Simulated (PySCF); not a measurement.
Compound: C4H9Ga.
Geometry (GFN2-xTB, Å), atoms numbered from 1 in this order:
```xyz
14
C4H9Ga angstrom
Ga     2.3125    0.1992    0.0436
C      0.6620   -0.8021   -0.6106
C     -0.4826   -0.4982    0.3419
C     -0.9729    0.9169    0.4418
C     -1.8350   -0.1368   -0.1914
H      3.4957   -0.4124    0.9057
H      2.5211    1.7513   -0.2001
H      0.3966   -0.4401   -1.6129
H      0.8151   -1.8864   -0.6830
H     -0.4586   -1.0733    1.2630
H     -1.2643    1.3087    1.4057
H     -0.5111    1.6487   -0.2111
H     -1.9696   -0.1052   -1.2623
H     -2.7097   -0.4707    0.3475
```

The closed-shell SCF was solved with PySCF and density fitting under several settings on one GFN2-xTB geometry (grid level 2 and gas phase unless stated).

| settings | basis functions | SCF cycles | E (Eh) | HOMO (eV) | LUMO (eV) | dipole (D) |
| --- | --- | --- | --- | --- | --- | --- |
| PBE0/pcSseg-1 | 154 | 11 | -2081.9648 | -7.15 | -1.42 | 1.05 |
| PBE0/def2-SVPD | 190 | 11 | -2081.8405 | -7.10 | -1.38 | 1.08 |
| PBE0/def2-SVP | 133 | 11 | -2081.8311 | -7.07 | -1.34 | 1.06 |

Question: Estimate the rows for these settings: (1) PBE0/def2-TZVP; (2) wB97X-D/ANO-RCC-VDZP, start guess atom.

Answer: 
| settings | basis functions | SCF cycles | E (Eh) | HOMO (eV) | LUMO (eV) | dipole (D) |
| --- | --- | --- | --- | --- | --- | --- |
| PBE0/def2-TZVP | 226 | 11 | -2082.2432 | -7.06 | -1.36 | 1.09 |
| wB97X-D/ANO-RCC-VDZP, start guess atom | 128 | 11 | -2071.6616 | -8.86 | 0.22 | 1.10 |

Question: Over all rows, what range does the HOMO–LUMO gap span?

Answer: From 5.70 eV (PBE0/def2-TZVP) to 9.08 eV (wB97X-D/ANO-RCC-VDZP, start guess atom). The functional of the narrowest has 25 % exact exchange, that of the widest range-separated exact exchange.

Question: And the dipole moment?

Answer: From 1.05 D (PBE0/pcSseg-1) to 1.10 D (wB97X-D/ANO-RCC-VDZP, start guess atom); the largest is 1.05 times the smallest, and the median is 1.08 D.

Question: Compare two rows with the functional PBE0: PBE0/def2-TZVP and PBE0/def2-SVP. Which energy is lower, and by how much?

Answer: PBE0/def2-TZVP (226 functions) lies 0.4121 Eh or 259 kcal/mol below PBE0/def2-SVP (133 functions).

wB97X-D ran without the empirical dispersion term, which would shift the total energy alone. Cycle counts include a coarse-grid stage where the run had one. ANO-RCC sets were contracted for a scalar-relativistic Hamiltonian, but ran non-relativistically here.

One conformer stands for the species.

Wall times with 14 atoms in the input: PBE0/def2-SVP NMR shielding, 14 s; PBE0/pcSseg-1 NMR shielding, 22 s; TDDFT PBE0/def2-SVPD, 27 s; wB97X-D/ANO-RCC-VDZP indirect spin-spin coupling, 32 s; PBE0/def2-TZVP NMR shielding, 35 s. They ran on one thread of Arm Neoverse V1. Each time covers all that its run computed. The hosts were shared with other jobs.
